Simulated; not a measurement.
Reaction (cleavage of the Si–Si bond): `F[SiH2][SiH](Cl)Cl` + CH₃OH → `CO[SiH](Cl)Cl` + `F[SiH3]`

Program: an electronic-structure code. Geometries: PBE0-D4/def2-TZVP. ΔE: electronic, gas phase. CCSD(T)/CBS adds triple-zeta CCSD(T) − MP2 to the extrapolated MP2 energy (def2 sets, frozen cores). This one scheme is used for every species. DFT in def2-TZVPP. One conformer a species, not always the lowest.

Problem. Is it downhill or uphill in electronic energy at CCSD(T)/CBS, and by how much? (Estimate.)

Solution. The calculation gave: Downhill: ΔE = -30.9 kcal/mol.

Problem. What do these levels give: PBE-D4, ωB97M-V, r2SCAN, r2SCANh, CAM-B3LYP, RPA@PBE/def2-TZVPP? (Best estimate.)

Solution. Computed: PBE-D4 -24.9, ωB97M-V -31.8, r2SCAN -29.9, r2SCANh -30.1, CAM-B3LYP -32.2, RPA@PBE/def2-TZVPP -31.3 kcal/mol.

Largest T1 diagnostic among the species: 0.011.

From BLYP to BHLYP (50 % exact exchange), in def2-TZVPP and without D4, ΔE moves by −4.1 kcal/mol. Leaving LDA and LC-ωPBE aside and taking each functional with its dispersion term where it has one, the values, not all of them listed here, spread over 7.4 kcal/mol, from BHLYP-D4 to PBE-D4. LDA lies −2.4 kcal/mol from PBE without D4.

Wall times of runs on species here (5 to 9 atoms): PBE-D4/def2-TZVPP single point (4 runs), 0.65 to 2.5 s each; PBE0-D4/def2-TZVP vibrational analysis (4 runs), 7.5 s to 2.3 min each. They ran on 2 to 4 threads of Arm Neoverse V1 or Intel Xeon at 2.6 GHz (where recorded). Some hosts were shared, and the program was a development build.
